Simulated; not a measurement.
Values are calculated unless marked as measured or tabulated.
The francium ion Fr32+, configuration [Xe] 6s1 (not the ground configuration).

Code: a radial shooting solver on a logarithmic mesh with Libxc functionals. Model: scalar-relativistic Kohn-Sham, PBE, spin-polarised, spherical densities, finite nucleus; open shells are filled with parallel spins first (spin-orbit coupling, left out, can overturn this in heavy ions); Fermi nuclear charge, rms radius 5.6951 fm.

Energy parts (eV):
total: -642660.74
kinetic: 742329.98
electron-nucleus: -1544997.06
Hartree: 170098.36
exchange-correlation: -10092.03

Orbitals (lengths in bohr, moments of r in powers of bohr; <r^-3> diverges for s and p1/2):
orbital  occ.  eigenvalue (eV)  <r^-3>
1s up       1        -102604.6       -
1s down     1        -102604.4       -
2s up       1        -19858.67       -
2s down     1        -19858.54       -
2p up       3        -16996.89   37520
2p down     3        -16996.76   37520
3s up       1        -5904.522       -
3s down     1        -5904.366       -
3p up       3        -5095.735    9008
3p down     3        -5095.576    9008
3d up       5        -4337.964    1046
3d down     5        -4337.815    1046
4s up       1        -2299.374       -
4s down     1        -2299.125       -
4p up       3        -2014.624    2703
4p down     3        -2014.358    2703
4d up       5        -1719.679   301.2
4d down     5        -1719.392   301.3
5s up       1        -1139.785       -
5s down     1        -1139.042       -
5p up       3        -1025.151   972.0
5p down     3        -1024.288   973.8
5d up       0        -898.9979   107.4
5d down     0        -897.9729   107.7
6s up       1        -680.8993       -
6s down     0        -678.3868       -
6p up       0        -625.5248   451.2
6p down     0        -622.9144   452.3

The highest occupied level is 6s up at -680.90 eV. The configuration is held as typed, so some empty levels lie below it. The density falls to 0.001 e/bohr^3 at r = 1.77 bohr. Summed over all electrons, <r^2> = 7.755 bohr^2, which gives a Langevin (diamagnetic) susceptibility term of -6.14 x 10^-6 cm^3/mol.

Cost: the calculation behind this took 0.23 s of wall time on one thread (processor not recorded).
